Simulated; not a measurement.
Hs IV, 105 electrons, occupied as [Rn] 5f(5/2: 6, 7/2: 7) 6d(3/2: 4, 5/2: 0) 7s2 (not the ground configuration). All-electron calculation, Dirac Kohn-Sham, relativistic LDA (MacDonald-Vosko exchange, VWN5 correlation), spin-unpolarised, spherical densities, finite nucleus; Fermi nuclear charge, rms radius 5.97 fm (estimated from 0.836 A^(1/3) + 0.57 fm). Program: a radial shooting solver on a logarithmic mesh with Libxc functionals.

Normalised radial functions P(r) = r R(r) (large component), r in bohr:

r            6d5/2
0.0007324   0.0000
0.001001    0.0000
0.001356    0.0000
0.001838    0.0001
0.002511    0.0002
0.003403    0.0004
0.004611    0.0009
0.0063      0.0020
0.008538    0.0046
0.01157     0.0099
0.01581     0.0210
0.02142     0.0416
0.02904     0.0766
0.03967     0.1291
0.05376     0.1848
0.07286     0.2088
0.09954     0.1411
0.1349     -0.0408
0.1828     -0.2422
0.2498     -0.2468
0.3385      0.0489
0.4588      0.3814
0.6218      0.3300
0.8494     -0.1671
1.151      -0.6804
1.56       -0.8592
2.131      -0.6728
2.889      -0.3528
3.915      -0.1152
5.348      -0.0192
7.249      -0.0015

6d5/2 (empty): eigenvalue -35.856 eV, 3 radial nodes at r = 0.127, 0.326, 0.777 bohr, <r> = 1.79 bohr, 90 % of the charge inside 2.63 bohr.

Time and hardware: the run behind this took 0.22 s (wall time) on one thread (processor not recorded).
